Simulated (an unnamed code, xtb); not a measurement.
Pulling on the Mg1–H2 bond in CH4Mg (SMILES [CH3][MgH]) (multiplicity 1 held, fragments rigid). Energies count from the point at 1.704 Å.
Geometry at that point (charge 0, multiplicity 1):
```xyz
6

Mg    -0.72812    -0.38871    -0.10749
H     -2.21912    -1.18469    -0.32759
C      1.09920     0.58682     0.16227
H      1.57195     0.30753     1.10856
H      0.98073     1.67440     0.17041
H      1.80863     0.34637    -0.63514
```

```tsv
level	energy at R = 5.454 Å (kcal/mol)	cost
GFN2-xTB	76.57	-
R-HF/def2-SVPD	128.99	-
U-HF/def2-SVPD	51.90	-
R-MP2/def2-SVPD	99.97	-
U-MP2/def2-SVPD	65.87	-
R-SCS-MP2/def2-SVPD	94.51	-
U-SCS-MP2/def2-SVPD	68.74	-
R-CCSD/def2-SVPD	74.63	-
U-CCSD/def2-SVPD	69.91	-
R-CCSD(T)/def2-SVPD	62.30	-
U-CCSD(T)/def2-SVPD	69.81	-
R-CCSDT/def2-SVPD	70.09	-
R-CCSDT(Q)/def2-SVPD	68.94	-
CASSCF(2,2)/def2-SVPD	62.07	-
SC-NEVPT2 on CASSCF(2,2)/def2-SVPD	66.17	×1
FIC-NEVPT4(SD) on CASSCF(2,2)/def2-SVPD	69.42	×1
FIC-MRCISD on CASSCF(2,2)/def2-SVPD	69.06	-
FIC-MRCISD+Q on CASSCF(2,2)/def2-SVPD	69.99	×2
```

The rows run from 51.90 (U-HF/def2-SVPD) to 128.99 kcal/mol (R-HF/def2-SVPD). In def2-SVPD the value moves U-HF 51.90, U-MP2 65.87, U-CCSD 69.91, U-CCSD(T) 69.81, a shift of 17.91 from U-HF to U-CCSD(T). At this long bond R-CCSD ends too high (74.63) and R-CCSD(T) falls too low (62.30), against 68.94 from R-CCSDT(Q) and 69.99 from FIC-MRCISD+Q: this is a failure of these two methods on a closed-shell reference, and neither value is the bond's true energy.

R- and RO- levels are restricted; in cc, def2 and unpolarised 6-31G sets they are followed outwards from rest. Unrestricted levels (U-) break spin symmetry where that is lower. Active spaces are followed from a long bond inwards. Levels need not reach the same state.

Correlated levels freeze the cores.

Doubts at one or more of the structures used: a restricted determinant that unrestricted orbitals would lower (R-HF/def2-SVPD, R-MP2/def2-SVPD, R-SCS-MP2/def2-SVPD, R-CCSD/def2-SVPD, R-CCSD(T)/def2-SVPD, R-CCSDT/def2-SVPD, R-CCSDT(Q)/def2-SVPD); a spin-contaminated determinant (U-HF/def2-SVPD, U-MP2/def2-SVPD, U-SCS-MP2/def2-SVPD, U-CCSD/def2-SVPD, U-CCSD(T)/def2-SVPD); other coupled-cluster roots lie near (R-CCSD/def2-SVPD, R-CCSD(T)/def2-SVPD, R-CCSDT/def2-SVPD, R-CCSDT(Q)/def2-SVPD); T1 above 0.05 (R-CCSD/def2-SVPD, R-CCSD(T)/def2-SVPD, R-CCSDT/def2-SVPD, R-CCSDT(Q)/def2-SVPD).

The values were computed with the unnamed code (Gaussian orbitals); xtb for the GFN methods. Values without a source in brackets are computed. The GFN methods have no spin term and hold the electronic entropy of 300 K.

Costs are rough ratios of core time to SC-NEVPT2 on CASSCF(2,2)/def2-SVPD (about 2.1 s over the structures, on one shared machine); a dash marks a level with no comparable run of its own.

The unnamed code is a program for electronic structure.
